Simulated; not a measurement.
All-electron atom: the ruthenium ion Ru+ in [Ar] 3d10 4s1 4p6 4d7 5p1 (not the ground configuration).

Method: scalar-relativistic Kohn-Sham, LDA (Slater exchange, Perdew-Wang correlation), spin-polarised, spherical densities, finite nucleus; open shells are filled with parallel spins first (spin-orbit coupling, left out, can overturn this in heavy ions); Fermi nuclear charge, rms radius 4.4809 fm; computed with a radial shooting solver on a logarithmic mesh with Libxc functionals.

Energy parts (hartree):
| part | energy |
|---|---|
| total | -4523.09296 |
| kinetic | 4675.73277 |
| electron-nucleus | -10892.89796 |
| Hartree | 1822.45054 |
| exchange-correlation | -128.37831 |

Orbitals (lengths in bohr, moments of r in powers of bohr; r(90%) holds 90 % of the orbital's charge):
1s up: occ. 1; eigenvalue (hartree) -805.7254; r(90%) 0.0600; <r^2> 0.001513; <r> 0.03347
1s down: occ. 1; eigenvalue (hartree) -805.7135; r(90%) 0.0600; <r^2> 0.001513; <r> 0.03347
2s up: occ. 1; eigenvalue (hartree) -116.3913; r(90%) 0.225; <r^2> 0.02506; <r> 0.1458
2s down: occ. 1; eigenvalue (hartree) -116.3662; r(90%) 0.225; <r^2> 0.02506; <r> 0.1458
2p up: occ. 3; eigenvalue (hartree) -104.3824; r(90%) 0.207; <r^2> 0.01971; <r> 0.1270
2p down: occ. 3; eigenvalue (hartree) -104.3608; r(90%) 0.207; <r^2> 0.01971; <r> 0.1270
3s up: occ. 1; eigenvalue (hartree) -20.97238; r(90%) 0.595; <r^2> 0.1864; <r> 0.4034
3s down: occ. 1; eigenvalue (hartree) -20.94745; r(90%) 0.595; <r^2> 0.1862; <r> 0.4033
3p up: occ. 3; eigenvalue (hartree) -17.02594; r(90%) 0.609; <r^2> 0.1894; <r> 0.4036
3p down: occ. 3; eigenvalue (hartree) -16.99934; r(90%) 0.608; <r^2> 0.1891; <r> 0.4033
3d up: occ. 5; eigenvalue (hartree) -10.65351; r(90%) 0.612; <r^2> 0.1770; <r> 0.3844
3d down: occ. 5; eigenvalue (hartree) -10.62235; r(90%) 0.611; <r^2> 0.1765; <r> 0.3839
4s up: occ. 1; eigenvalue (hartree) -3.38766; r(90%) 1.47; <r^2> 1.153; <r> 1.009
4s down: occ. 0; eigenvalue (hartree) -3.26936; r(90%) 1.47; <r^2> 1.156; <r> 1.010
4p up: occ. 3; eigenvalue (hartree) -2.27370; r(90%) 1.64; <r^2> 1.409; <r> 1.109
4p down: occ. 3; eigenvalue (hartree) -2.15708; r(90%) 1.65; <r^2> 1.420; <r> 1.113
4d up: occ. 5; eigenvalue (hartree) -0.69757; r(90%) 2.37; <r^2> 2.705; <r> 1.501
4d down: occ. 2; eigenvalue (hartree) -0.59600; r(90%) 2.45; <r^2> 2.867; <r> 1.540
5p up: occ. 1; eigenvalue (hartree) -0.31036; r(90%) 5.20; <r^2> 14.05; <r> 3.517
5p down: occ. 0; eigenvalue (hartree) -0.26599; r(90%) 5.54; <r^2> 15.72; <r> 3.709

The highest occupied level is 5p up at -8.445 eV. The configuration is held as typed, so some empty levels lie below it. Spin moment in Bohr magnetons: 5.

The calculation behind this needed 0.24 s of wall time on one thread (processor not recorded).
